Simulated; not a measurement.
The actinium ion Ac80+, 9 electrons, occupied as [He] 2s2 2p5 (the NIST ground configuration). Calculated with a radial shooting solver on a logarithmic mesh with Libxc functionals: Dirac Kohn-Sham, PBE, spin-unpolarised, spherical densities, finite nucleus; open shells fill j = l - 1/2 first; Fermi nuclear charge, rms radius 5.6697 fm.

Unscreened Slater integrals over Kohn-Sham orbitals (cm^-1). Large and small components are both included. Empty in this configuration: 3s1/2.

integral              value
F0(2p3/2,2p3/2)     3524000
F2(2p3/2,2p3/2)     1677700
F0(2p3/2,2p1/2)     3825400
G2(2p3/2,2p1/2)     1596200
F0(2p3/2,2s1/2)     3438900
G1(2p3/2,2s1/2)     1945500
F0(2p3/2,1s1/2)     4800700
G1(2p3/2,1s1/2)      789260
F0(2p3/2,3s1/2)     1819200
G1(2p3/2,3s1/2)      192510
F0(2p1/2,2p1/2)     4253400
F0(2p1/2,2s1/2)     3727200
G1(2p1/2,2s1/2)     1849200
F0(2p1/2,1s1/2)     5968200
G1(2p1/2,1s1/2)      965100
F0(2p1/2,3s1/2)     1884700
G1(2p1/2,3s1/2)      197940
F0(2s1/2,2s1/2)     3417700
F0(2s1/2,1s1/2)     5012200
G0(2s1/2,1s1/2)      656800
F0(2s1/2,3s1/2)     1816500
G0(2s1/2,3s1/2)      184510
F0(1s1/2,1s1/2)  1.4696e+07
F0(1s1/2,3s1/2)     2212500
G0(1s1/2,3s1/2)      160890
F0(3s1/2,3s1/2)     1401000

The run behind this took 0.02 s of wall time on one thread (processor not recorded).
